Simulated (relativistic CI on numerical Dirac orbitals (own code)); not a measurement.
## Calculated levels, Cn⁸³⁺

Computed by Dirac-Coulomb-Breit CI, separate exchange-only KLI orbitals for each configuration, QED by a radiative potential, unscaled Slater integrals (own radial code, finite nucleus).

CI space (outside the closed core [Ar]): 3d¹⁰4s, 3d¹⁰4p, 3d¹⁰4d, 3d¹⁰4f, 3d¹⁰5s, 3d¹⁰5p, 3d¹⁰5d, 3d⁹4s², 3d¹⁰5f, 3d¹⁰5g, 3d⁹4p², 3d⁸4s4p², 3d⁹4p4d, 3d¹⁰6s, 3d⁹4s4p, 3d⁸4s4d², 3d¹⁰6p, 3d⁹4p4f, 3d¹⁰6d, 3d⁹4d², 3d⁸4s4f², 3d¹⁰6f, 3d⁹4s4d, 3d⁹4d4f, 3d¹⁰7s, 3d⁹4f², 3d⁹4s4f, 3d¹⁰8s, 3d⁸4s²4p, 3d⁸4s²4d, 3d⁹4s5s, 3d⁸4s²4f, 3d⁹4s5p, 3d⁸4s4p4d, 3d⁹4s5d, 3d⁸4s4p4f. Levels of other configurations are missing.

The lowest level is 3d¹⁰4s ²S1/2, with 100 % of that term; Hund's rules for 3d¹⁰4s give ²S with J = 1/2, in agreement.

```
No.  Configuration  Term     J   E (Ry)    %  Next component (%)
  1         3d¹⁰4s    ²S   1/2    0.000  100                    
  2         3d¹⁰4p   ²P°   1/2   15.409  100                    
  3         3d¹⁰4p   ²P°   3/2   87.486  100                    
  4         3d¹⁰4d    ²D   3/2  108.493  100                    
  5         3d¹⁰4d    ²D   5/2  121.446  100                    
  6         3d¹⁰4f   ²F°   5/2  142.672  100                    
  7         3d¹⁰4f   ²F°   7/2  146.849  100                    
  8         3d¹⁰5s    ²S   1/2  240.836  100                    
  9         3d¹⁰5p   ²P°   1/2  248.298  100                    
 10         3d¹⁰5p   ²P°   3/2  282.696  100                    
 11         3d⁹4s²    ²D   5/2  288.252  100                    
 12         3d¹⁰5d    ²D   3/2  292.913  100                    
 13         3d¹⁰5d    ²D   5/2  299.334  100                    
 14        3d⁹4s4p   ⁴D°   5/2  301.668   29              28 ⁴P°
 15        3d⁹4s4p   ²F°   7/2  302.754   43              35 ⁴F°
 16        3d⁹4s4p   ²F°   5/2  302.888   37              28 ²D°
 17        3d⁹4s4p   ²P°   3/2  303.006   39              31 ²D°
 18         3d¹⁰5f   ²F°   5/2  308.902  100                    
 19         3d¹⁰5f   ²F°   7/2  311.194  100                    
 20         3d¹⁰5g    ²G   7/2  316.494  100                    
 21         3d¹⁰5g    ²G   9/2  317.572  100                    
 22     3d⁹4p²(1S)    ²D   5/2  318.758   38               18 ⁴D
 23         3d⁹4s²    ²D   3/2  323.048  100                    
 24        3d⁹4s4p   ⁴F°   3/2  336.490   64              17 ²D°
 25        3d⁹4s4p   ²F°   5/2  337.571   41              34 ⁴F°
 26        3d⁹4s4p   ²P°   3/2  337.907   29              27 ²D°
 27        3d⁹4s4p   ⁴D°   1/2  338.023   51              43 ²P°
 28     3d⁹4p²(1S)    ²D   3/2  353.713   43               32 ⁴F
 29         3d¹⁰6s    ²S   1/2  361.338  100                    
 30         3d¹⁰6p   ²P°   1/2  365.491  100                    
 31        3d⁹4s4p   ⁴F°   9/2  374.003  100                    
 32        3d⁹4s4p   ²D°   5/2  374.587   42              33 ⁴P°
 33        3d⁹4s4p   ²D°   3/2  374.645   35              35 ²P°
 34        3d⁹4s4p   ⁴D°   7/2  374.694   57              31 ²F°
 35        3d⁹4s4p   ²P°   1/2  374.791   80              10 ⁴P°
 36        3d⁹4s4p   ²F°   7/2  376.439   72              15 ⁴F°
 37        3d⁹4s4p   ²P°   3/2  376.580   66              20 ²D°
 38        3d⁹4s4p   ²D°   5/2  376.839   64              20 ²F°
 39         3d¹⁰6p   ²P°   3/2  384.554  100                    
 40     3d⁹4p²(3P)    ⁴D   7/2  390.108   49               36 ⁴F
 41         3d¹⁰6d    ²D   3/2  390.250   95         3 3d⁹4p² ²D
 42     3d⁹4p²(1D)    ²G   9/2  390.280   63               32 ⁴F
 43     3d⁹4p²(3P)    ²P   3/2  390.457   44               21 ⁴P
 44     3d⁹4p²(3P)    ²F   5/2  390.530   41               32 ²D
 45     3d⁹4p²(1D)    ²P   1/2  390.668   49               39 ²S
 46     3d⁹4p²(3P)    ²D   3/2  390.703   53               26 ²P
 47     3d⁹4p²(3P)    ⁴P   5/2  390.826   45               32 ²D
 48     3d⁹4p²(1D)    ²F   7/2  390.940   68               18 ⁴F
 49         3d¹⁰6d    ²D   5/2  393.919  100                    
 50        3d⁹4s4d    ⁴P   3/2  395.334   45               30 ⁴S
 51        3d⁹4s4d    ²G   7/2  395.766   48               33 ⁴G
 52        3d⁹4s4d    ⁴D   5/2  395.997   39               26 ⁴F
 53        3d⁹4s4d    ²G   9/2  396.285   46               40 ⁴G
 54        3d⁹4s4d    ²P   1/2  396.347   34               29 ²S
 55        3d⁹4s4d    ²D   3/2  396.743   40               25 ²P
 56        3d⁹4s4d    ²F   7/2  396.846   31               29 ⁴F
 57        3d⁹4s4d    ²F   5/2  396.945   43               23 ²D
 58         3d¹⁰6f   ²F°   5/2  399.143  100                    
 59         3d¹⁰6f   ²F°   7/2  400.498  100                    
 60        3d⁹4s4d    ⁴G  11/2  408.308  100                    
 61        3d⁹4s4d    ²P   3/2  408.570   54               24 ⁴S
 62        3d⁹4s4p   ⁴P°   1/2  408.743   83              12 ⁴D°
 63        3d⁹4s4d    ²P   1/2  408.941   55               29 ²S
 64        3d⁹4s4d    ⁴D   7/2  409.073   57               37 ²F
 65        3d⁹4s4d    ⁴F   9/2  409.146   67               29 ²G
 66        3d⁹4s4p   ⁴D°   3/2  409.186   41              40 ⁴P°
 67        3d⁹4s4p   ²F°   7/2  409.190   54              39 ⁴F°
 68        3d⁹4s4d    ²D   5/2  409.283   47               34 ⁴P
 69        3d⁹4s4p   ⁴D°   5/2  409.443   40              25 ⁴F°
 70        3d⁹4p4d   ⁴P°   1/2  409.505   57              20 ⁴D°
```

Energies count from the lowest computed level; ° marks odd parity. Percentages are summed over parent terms; the parents shown are those of the largest component, closed shells are left out there.

The mean weight of the leading LS term, summed over parents, in these 70 levels is 69 %, and that of the leading jj configuration (from the same eigenvectors) 99 %, so jj coupling describes them better and the LS labels are nominal.

At this charge energies of transitions that change n are usually good to better than 1 %, and those within a shell (Δn = 0) to a few per cent.

LS names give the leading component of a level, which can be under half, so a name can repeat, a term be missing and a line seem to break the LS rules.

Run time: the calculation behind this took 6 s of wall time on one thread (processor not recorded).
